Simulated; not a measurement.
Ideal-gas functions of H5OSbSi (`[OH][SbH][SiH3]`) at 600 K and 1 bar, from a frequency run at PBE0-D4/def2-TZVP.

Molar mass 170.89 g/mol, point group C1 (symmetry number 1), electronic degeneracy 1, moments of inertia 67.007, 189.037, 243.85 u Å². Harmonic wavenumbers (cm⁻¹, unscaled): 100, 115, 176, 306, 395, 479, 594, 616, 665, 852, 930, 934, 941, 1927, 2210, 2228, 2240, 3886.

Use S(trans) = R[1.5 ln M + 2.5 ln T − 1.1517]; rotational temperatures θ = 24.2544 K / I; S(rot) = R[ln(√π/σ · √(T³/θAθBθC)) + 1.5]; for each mode x = 1.438777 ν̃/T, S = R[x/(eˣ − 1) − ln(1 − e⁻ˣ)] and H = RT x/(eˣ − 1); 1 cm⁻¹ = 0.0119627 kJ/mol; R = 8.31446 J/(mol·K).

**Question.** By hand: the entropy, in J/(mol·K).

**Answer.** Translation 187.5. Rotation: θ = 0.362, 0.1283, 0.0995 K, giving 119.4. Vibration, mode by mode: 20.21, 19.05, 15.55, 11.07, 9.07, 7.60, 6.04, 5.79, 5.26, 3.68, 3.18, 3.16, 3.11, 0.46, 0.26, 0.25, 0.25, 0.01, in all 114.0. Electronic 0.0. Sum 420.9 J/(mol·K).

**Question.** By hand: H − E and G − E in kJ/mol, counted from the electronic energy.

**Answer.** Zero-point energy ½ × 19594 × 0.0119627 = 117.2; thermal vibration 34.4; translation, rotation and pV give 4 RT = 20.0. H − E = 171.6 kJ/mol, and G − E = 171.6 − 600 × 420.9/1000 = -80.9 kJ/mol.

Vibration gives 27 % of the entropy, 39.3 J/(mol·K) of it from the modes under 150 cm⁻¹: soft modes count most, and the harmonic formula is weakest for them. The sum counts one conformer and one mirror image; others add a mixing term.

Wall-clock times of runs on this molecule (8 atoms): PBE0-D4/def2-TZVP relaxation, 24 s; PBE0-D4/def2-TZVP vibrational analysis, 2.1 min. They ran on 2 threads of Arm Neoverse V1. The hosts were shared with other jobs. The program was a development build.
